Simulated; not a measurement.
The numbers below are computed, except where a source is named.
All-electron atom: Sb+ in [Kr] 4d10 5s2 5p1.5 6s0.5 (fractional occupations, a model configuration).

Level of theory: Dirac Kohn-Sham, PBE, spin-unpolarised, spherical densities, point nucleus; open shells fill j = l - 1/2 first (a radial shooting solver on a logarithmic mesh with Libxc functionals).

Energy parts (hartree):
part                        energy
total                  -6483.08001
kinetic                 6841.53785
electron-nucleus      -15724.42048
Hartree                 2570.09657
exchange-correlation    -170.29396

Orbitals (lengths in bohr, moments of r in powers of bohr):
orbital  occ.  eigenvalue (hartree)   <1/r>  small-component weight
1s1/2       2             -1113.342   54.33                3.52e-02
2s1/2       2             -169.6897   12.63                7.47e-03
2p1/2       2             -158.7705   12.61                7.49e-03
2p3/2       4             -149.5163   11.70                7.14e-03
3s1/2       2             -33.57756   4.477                2.18e-03
3p1/2       2             -29.11565   4.385                2.12e-03
3p3/2       4             -27.40803   4.164                2.02e-03
3d3/2       4             -19.53237   4.012                1.91e-03
3d5/2       6             -19.17750   3.955                1.88e-03
4s1/2       2              -5.84642   1.770                5.98e-04
4p1/2       2              -4.33786   1.655                5.37e-04
4p3/2       4              -4.02223   1.583                5.07e-04
4d3/2       4              -1.63792   1.307                3.64e-04
4d5/2       6              -1.59211   1.289                3.56e-04
5s1/2       2              -0.81409  0.6073                9.40e-05
5p1/2     1.5              -0.50822  0.5024                6.50e-05
5p3/2       0              -0.47955  0.4818                6.05e-05
6s1/2     0.5              -0.20186  0.2291                1.68e-05

The highest occupied level is 6s1/2 at -5.493 eV. The configuration is held as typed, so some empty levels lie below it. The density falls to 0.001 e/bohr^3 at r = 4.38 bohr. Summed over all electrons, <r^2> = 59.69 bohr^2, which gives a Langevin (diamagnetic) susceptibility term of -47.3 x 10^-6 cm^3/mol.

Cost: the calculation behind this took 0.21 s of wall time on one thread (processor not recorded).
